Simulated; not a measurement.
The holmium ion Ho3+, configuration [Xe] 4f10 (the NIST ground configuration).

Calculated with a radial shooting solver on a logarithmic mesh with Libxc functionals: Dirac Kohn-Sham, BP86, spin-unpolarised, spherical densities, point nucleus; open shells fill j = l - 1/2 first.

Energy parts (Ry):
part                       energy
total                 -25257.2486
kinetic                27797.0630
electron-nucleus      -62237.4193
Hartree                 9728.1730
exchange-correlation    -545.0654

Orbitals (lengths in bohr, moments of r in powers of bohr; <r^-3> diverges for s and p1/2):
orbital,occ.,eigenvalue (Ry),<r>,<r^-3>
1s1/2,2,-4077.476,0.02073,-
2s1/2,2,-683.6220,0.08752,-
2p1/2,2,-650.7352,0.07290,-
2p3/2,4,-587.7265,0.08006,11590
3s1/2,2,-154.5914,0.2294,-
3p1/2,2,-140.2092,0.2191,-
3p3/2,4,-127.0514,0.2326,2509
3d3/2,4,-102.4029,0.2054,425.7
3d5/2,6,-99.52927,0.2096,373.8
4s1/2,2,-32.48339,0.5183,-
4p1/2,2,-26.77201,0.5279,-
4p3/2,4,-23.81266,0.5588,565.1
4d3/2,4,-14.41071,0.5885,82.04
4d5/2,6,-13.87240,0.5994,70.84
4f5/2,6,-2.61719,0.7799,10.68
4f7/2,4,-2.54024,0.7922,10.24
5s1/2,2,-5.88696,1.252,-
5p1/2,2,-4.29743,1.392,-
5p3/2,4,-3.89219,1.483,76.42

The highest occupied level is 4f7/2 at -34.562 eV. The density falls to 0.001 e/bohr^3 at r = 3.15 bohr.

The calculation behind this took 0.15 s of wall time on one thread of Arm Neoverse V2. The host was shared with other jobs, which can slow a run.
